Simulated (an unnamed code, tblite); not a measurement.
Cost and result up the ladder for Si6O19H14, a hydroxylated oxide cluster (39 atoms). Total charge 0; singlet. Geometry: PBE-D4/def2-SVP.

```xyz
39

Si    0.064    1.086   -0.755
Si   -0.642   -1.980   -0.800
Si   -0.815    1.897    2.005
Si    2.998    0.376   -1.139
Si   -2.661    1.074   -2.043
Si    0.967   -0.502    2.981
O     2.174   -0.225    1.843
O     2.736   -1.215   -0.644
O     1.499    1.021   -1.546
O     3.869    0.504   -2.541
O     3.753    1.145    0.102
O     0.549   -2.098    3.000
O    -0.382   -2.974    0.507
O    -2.208   -2.171   -1.318
O     0.508   -2.386   -1.961
O    -0.383   -0.453   -0.256
O     1.530   -0.014    4.465
O    -0.351    0.465    2.702
O    -2.428    1.953    1.690
O     0.056    2.054    0.561
O    -0.434    3.171    2.986
O    -1.093    1.577   -1.861
O    -3.272    0.499   -0.598
O    -2.700   -0.246   -3.102
O    -3.588    2.273   -2.687
H     2.276   -0.897    1.121
H     2.124   -1.744   -1.210
H     4.832    0.484   -2.400
H     3.325    0.906    0.965
H     0.158   -2.443    2.164
H    -0.612   -3.913    0.389
H    -2.453   -1.704   -2.161
H     0.383   -2.001   -2.847
H     2.349   -0.458    4.746
H    -2.777    1.390    0.960
H     0.104    2.903    3.752
H    -3.147   -0.473   -0.501
H    -3.068   -0.061   -3.985
H    -3.241    3.177   -2.582
```

The unnamed code on 4 threads of AMD EPYC 7R13 on a shared host and a share (37 GiB) of an NVIDIA H100 80GB HBM3; xTB runs through tblite on one thread. Times are rough, summed over both states, and most runs start from the orbitals of an earlier one. PBE0-D4/def2-TZVP serves as the yardstick here, not as an exact answer. The other state is a triplet.

The xTB rows come from tblite. Single mean-field runs in def2-TZVP are fitted with def2-universal-jkfit. HOMO above LUMO, or a gap near zero within one spin, warns that the state may not be the lowest or that an electron is smeared out.

xTB has no spin-polarisation term.

```tsv
level	functions	vertical triplet (eV)	difference from PBE0-D4/def2-TZVP (eV)	remarks
PBE-D4/def2-TZVP	895	5.92	-1.59	gap within one spin near zero (triplet)
PBE0-D4/def2-TZVP (with forces)	895	7.51	0.00	–
GFN1-xTB	158	8.33	0.82	–
GFN2-xTB	144	8.36	0.85	–
```

Estimate how long each takes.

PBE-D4/def2-TZVP 19 s; PBE0-D4/def2-TZVP (with forces) 36 s. On shared hardware such times vary by a factor of up to 3.

Wall times with 39 atoms in the input: PBE-D4/def2-TZVP single point in the unnamed code (2 runs), 7.5 to 11 s each on one NVIDIA H100 GPU, with 4 threads; PBE0-D4/def2-TZVP single point in the unnamed code (2 runs), 9.5 to 27 s each on one NVIDIA H100 GPU, with 4 threads. They ran on 4 threads of AMD EPYC 7R13, plus one NVIDIA H100 GPU. The machines and some GPUs were shared, and the unnamed code was a development build.
